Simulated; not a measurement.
`C=C[CH2][Al]([CH2]C=C)[CH2]C=C` and `C=C[CH2][Ga]([CH2]C=C)[CH2]C=C` differ in one element.

PBE0-D4/def2-TZVP geometries, multiplicity 1. Each molecule was computed in one conformer, which needn't be the lowest.

Scalar relativity is left out up to krypton.

| property | `C=C[CH2][Al]([CH2]C=C)[CH2]C=C` |
| --- | --- |
| HOMO energy (PBE0/def2-TZVPP) / eV | -6.26 |
| LUMO energy (ωB97M-V/def2-TZVPP) / eV | 1.11 |
| size of the dipole moment (PBE/def2-TZVPP) / D | 1.54 |
| HOMO energy (ωB97M-V/def2-TZVPP) / eV | -8.38 |
| size of the dipole moment (ωB97M-V/def2-TZVPP) / D | 1.65 |
| HOMO–LUMO gap (B3LYP/def2-TZVPP) / eV | 5.06 |

Problem. What does the change do to each property? (Best estimate.)

Solution. Computed: 
```json
{"property": "HOMO energy (PBE0/def2-TZVPP) / eV", "`C=C[CH2][Ga]([CH2]C=C)[CH2]C=C`": "-6.34", "shift": "-0.08"}
{"property": "LUMO energy (ωB97M-V/def2-TZVPP) / eV", "`C=C[CH2][Ga]([CH2]C=C)[CH2]C=C`": "1.30", "shift": "0.19"}
{"property": "size of the dipole moment (PBE/def2-TZVPP) / D", "`C=C[CH2][Ga]([CH2]C=C)[CH2]C=C`": "0.50", "shift": "-1.04"}
{"property": "HOMO energy (ωB97M-V/def2-TZVPP) / eV", "`C=C[CH2][Ga]([CH2]C=C)[CH2]C=C`": "-8.44", "shift": "-0.06"}
{"property": "size of the dipole moment (ωB97M-V/def2-TZVPP) / D", "`C=C[CH2][Ga]([CH2]C=C)[CH2]C=C`": "0.50", "shift": "-1.15"}
{"property": "HOMO–LUMO gap (B3LYP/def2-TZVPP) / eV", "`C=C[CH2][Ga]([CH2]C=C)[CH2]C=C`": "5.43", "shift": "0.37"}
```

With PBE0 the HOMO falls by 0.08 eV and the LUMO rises by 0.32 eV, so the gap widens by about 0.40 eV. PBE moves the HOMO by -0.10 eV and ωB97M-V by -0.06 eV. Dipoles are sizes alone; their direction can turn.

B3LYP here is the variant with VWN-RPA as its local correlation; programs differ in this.

Positive LUMOs are unbound, so they and the gaps depend on the basis.

Wall-clock times of runs on species here (25 atoms): PBE0-D4/def2-TZVPP single point (2 runs), 2.7 to 3.1 s each; B97M-V/def2-TZVPP single point (2 runs), 3.8 to 4.5 s each; wB97M-V/def2-TZVPP single point (2 runs), 4.9 to 5.5 s each; PBE0-D4/def2-TZVP relaxation (2 runs), 38 s to 2.3 min each. They ran on one NVIDIA H100 GPU, with 4 threads of AMD EPYC 7R13. The hosts and some GPUs were shared, so the times are rough. The program was a development build.
